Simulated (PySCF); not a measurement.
Finite-field polarisability of In⁺ (indium, charge +1)

[Kr] 4d10 5s2, closed-shell 1S. Computed with PySCF 2.14 in aug-cc-pVQZ-DK3 (9s8p6d3f2g, 102 functions), with the spin-free X2C one-electron Hamiltonian (Gaussian nucleus). Frozen: [Kr] 4d10. Energy changes in a uniform field (μhartree):

```csv
axis,F (au),HF,MP2,CCSD,CCSD(T)
x,0.0026,-99.501,-96.557,-94.180,-94.180
x,0.0052,-398.092,-386.316,-376.816,-376.816
```

Problem. Derive α along x at CCSD(T) from the two fields.

Solution. With ΔE = −αF²/2 − γF⁴/24, α = −(16 ΔE(F) − ΔE(2F))/(6F²) = 27.86 bohr³.

Problem. And the mean polarisability at each level?

Solution. HF 29.44, MP2 28.56, CCSD 27.86, CCSD(T) 27.86 bohr³.
